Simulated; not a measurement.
Exchange energies: the exact (Fock) value of the Kohn-Sham orbitals and density-functional approximations, as 100 (|E| - |E exact|)/|E exact|, negative where the magnitude is too small. Species: Kr3+ [Ar] 3d10 4s2 4p3; Bh [Rn] 5f14 6d5 7s2; Cs+ [Xe]; O4+ [He] 2s2. All-electron calculation, non-relativistic Kohn-Sham, exchange-only LDA, spin-polarised, spherical densities, point nucleus. Program: a radial shooting solver on a logarithmic mesh with Libxc functionals. Every spin shell is full or empty, so the densities are truly spherical. Functionals are evaluated on that one density, not self-consistently.

functional	Kr3+	Bh	Cs+	O4+
exact (hartree)	-92.6390	-552.857	-183.809	-5.91337
LDA	-5.53	-3.32	-4.68	-12.68
B88	+0.10	+0.05	+0.01	-0.13
PBEsol	-2.50	-1.59	-2.20	-5.21
RPBE	-0.12	-0.24	-0.26	+0.60
PW91	+0.05	+0.03	-0.01	-0.60
PW86	+0.07	-0.48	-0.24	+0.76
SOGGA	-2.51	-1.60	-2.21	-5.35
B86b	+0.10	-0.02	-0.02	-0.07
TPSS	-0.07	-0.49	-0.33	+0.52
revTPSS	-0.78	-0.88	-0.94	+0.31
SCAN	+0.27	-0.03	+0.14	-0.36
MS2	-0.41	-0.68	-0.62	+0.56
Tao-Mo	-0.64	-0.82	-0.83	+0.69
TASK	-2.40	-1.62	-2.19	-2.99

Timing: 4 timed runs behind this needed 0.08 to 0.38 s of wall time each, on one thread (processor not recorded).
